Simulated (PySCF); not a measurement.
**Computed spin Hamiltonian**

Compound: C6H5F2 (doublet state).
Geometry (GFN2-xTB, Å), atoms numbered from 1 in this order:
```
atom  x, y, z in Å
C1     2.5804    0.5250   -0.7554
C2     1.7090   -0.2883   -0.2667
C3     0.8187   -1.1369    0.2353
C4    -0.5485   -0.8667    0.4320
C5    -1.1444    0.3634    0.1192
C6    -2.4516    0.6386    0.2978
F7    -3.3609   -0.2020    0.7897
F8    -3.0217    1.8071    0.0079
H9     2.7894    0.5775   -1.8148
H10    3.1561    1.1960   -0.1335
H11    1.1730   -2.1214    0.5172
H12   -1.1685   -1.6466    0.8459
H13   -0.5353    1.1546   -0.2922
```

The hyperfine couplings belong to this conformer and change with its torsions.

As a line formula: `C=[C]/C=C\C=C(F)F` [radical].

Method: UKS B3LYP, pcH-1 on C F H, non-relativistic, mean-field spin-orbit, GIAO (PySCF 2.14.0). Isolated species at its GFN2-xTB geometry (one conformer only). Couplings are sensitive to structure, and on GFN2-xTB geometries they can be far from those on DFT ones. The SCF solution wasn't tested for stability. ⟨S²⟩ is 0.785 where a pure state has 0.75.

```json
{
  "g1, g2, g3": "2.00204, 2.00317, 2.00365",
  "g_iso": "2.00295",
  "Form of g": "rhombic: the two nearest values differ by 30 % of g3 − g1",
  "⟨S²⟩": "0.7853 (exact 0.7500)",
  "α and β electrons": "30, 29",
  "HOMO–LUMO gap, α and β orbitals": "4.74, 4.78 eV",
  "Total energy": "-431.24354 Eh",
  "Basis functions": "250"
}
```

Hyperfine couplings atom by atom, in MHz; T1 to T3 are the principal values of the dipolar part:

| atom | isotope | a_iso | T1 | T2 | T3 | Mulliken spin population |
| --- | --- | --- | --- | --- | --- | --- |
| C1 | 13C | -30.0 | -7.3 | 1.9 | 5.4 | -0.08 |
| C2 | 13C | 38.0 | -39.8 | -29.9 | 69.7 | 0.45 |
| C3 | 13C | -42.0 | -24.0 | 9.5 | 14.5 | -0.22 |
| C4 | 13C | 54.3 | -46.8 | -45.1 | 92.0 | 0.60 |
| C5 | 13C | -40.1 | -22.8 | 9.3 | 13.5 | -0.20 |
| C6 | 13C | 46.2 | -38.4 | -36.9 | 75.3 | 0.35 |
| F7 | 19F | 54.9 | -92.9 | -72.1 | 165.0 | 0.02 |
| F8 | 19F | 61.8 | -108.5 | -89.1 | 197.6 | 0.02 |
| H9 | 1H | 83.6 | -2.3 | -1.8 | 4.1 | 0.04 |
| H10 | 1H | 83.5 | -2.3 | -1.8 | 4.1 | 0.04 |
| H11 | 1H | 13.5 | -4.2 | -1.6 | 5.8 | 0.01 |
| H12 | 1H | -37.7 | -20.4 | -1.0 | 21.4 | -0.03 |
| H13 | 1H | 8.9 | -4.7 | -2.5 | 7.2 | 0.01 |

The largest Mulliken spin populations are on C4 (+0.60), C2 (+0.45), C6 (+0.35) and C3 (-0.22). Three atoms exceed +0.15. The angles at C4 add up to 360.0°, so it is planar.

The SMILES `C=[C]/C=C\C=C(F)F` draws the unpaired electron on C2, whose computed spin population is only +0.45.

Axes: g2 points within 3° of the C2–C3 bond.

Under fast tumbling the dipolar parts average out, and these isotropic splittings remain: 2 × 1H (H9/H10, I = 1/2, 3 lines) with 2.98 mT, 1 × 19F (F8, I = 1/2, 2 lines) with 2.21 mT, 1 × 19F (F7, I = 1/2, 2 lines) with 1.96 mT, 1 × 1H (H12, I = 1/2, 2 lines) with 1.34 mT, 1 × 1H (H11, I = 1/2, 2 lines) with 0.48 mT and 1 × 1H (H13, I = 1/2, 2 lines) with 0.32 mT.

Means are taken over nuclei equivalent by connectivity, which assumes that they swap fast.

The 13C coupling of C4 (54.3 MHz) shows only in satellite lines or after enrichment, since that isotope makes up about 1.07 % of natural carbon.

Time: 41 s wall (with the writing of density and orbital grids); peak memory 0.88 GiB. Hardware: one thread, Arm Neoverse V2 (aarch64), no GPU, shared host with 48 logical CPUs at a one-minute load of 11.
